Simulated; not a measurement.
Reactions of CH7FSi2, SMILES `F[SiH2]C[SiH3]`.

Computed with an electronic-structure code on PBE0-D4/def2-TZVP structures; ΔE is electronic, products minus reactants. CBS: MP2 limit from def2 TZ/QZ plus the TZ coupled-cluster correction, frozen cores. This one scheme is used for every species, atoms too. Functionals use def2-TZVPP. No spin–orbit coupling; open shells (•) take unrestricted orbitals. For Se outer-core shells are correlated without core-valence functions, so the limit isn't a true one: a few kJ/mol of doubt a bond, and 10 to 20 or more in all where bonds break to atoms. Scalar relativity is left out up to krypton. Each species was taken in one conformer, which may not be the lowest.

```csv
reaction,CCSD(T)/CBS(def2) (kcal/mol)
`F[SiH2]C[SiH3]` → H• + `F[SiH2]C[SiH2]`•,98.2
`F[SiH2]C[SiH3]` → `C[SiH2]F` + `[SiH2]`,56.8
`F[SiH2]C[SiH3]` → `C[SiH3]` + `F[SiH]`,51.2
`F[SiH2]C[SiH3]` + `CB(N)O` → `CB(N)O[SiH3]` + `C[SiH2]F`,?
`F[SiH2]C[SiH3]` + `B1CN1` → `[SiH3]N1BC1` + `C[SiH2]F`,-16.6
`F[SiH2]C[SiH3]` → `FC[SiH3]` + `[SiH2]`,118.4
`F[SiH2]C[SiH3]` + `[SiH3][SiH]1C[Se]1` → `F[SiH]([SiH3])C[SiH3]` + `C1[SiH2][Se]1`,3.9
`F[SiH2]C[SiH3]` + `C[SiH2]N` → `C[SiH2]N[SiH2]F` + `C[SiH3]`,-17.8
`F[SiH2]C[SiH3]` + `[AlH3]` → `[AlH2][SiH2]C[SiH3]` + H–F,?
`F[SiH2]C[SiH3]` + `O[SiH2]F` → `F[SiH2]O[SiH3]` + `C[SiH2]F`,?
```

Task: Fill in the missing values. (Estimate.)

Result: The calculation gave: `F[SiH2]C[SiH3]` + `CB(N)O` → `CB(N)O[SiH3]` + `C[SiH2]F`: -21.1 kcal/mol; `F[SiH2]C[SiH3]` + `[AlH3]` → `[AlH2][SiH2]C[SiH3]` + H–F: +29.3 kcal/mol; `F[SiH2]C[SiH3]` + `O[SiH2]F` → `F[SiH2]O[SiH3]` + `C[SiH2]F`: -24.1 kcal/mol.

Largest T1 diagnostic: 0.015, for `F[SiH]`.

Wall times of runs on species here (2 to 14 atoms): PBE0-D4/def2-TZVPP single point (21 runs), 0.15 to 4.3 s each on 2 to 4 threads, plus one NVIDIA H100 GPU for one of the runs; PBE0-D4/def2-TZVP vibrational analysis (16 runs), 0.9 s to 2.8 min each on 2 to 4 threads. They ran on various AMD EPYC, Arm Neoverse and Intel Xeon processors (where recorded). Some hosts and some GPUs were shared, and the program was a development build.
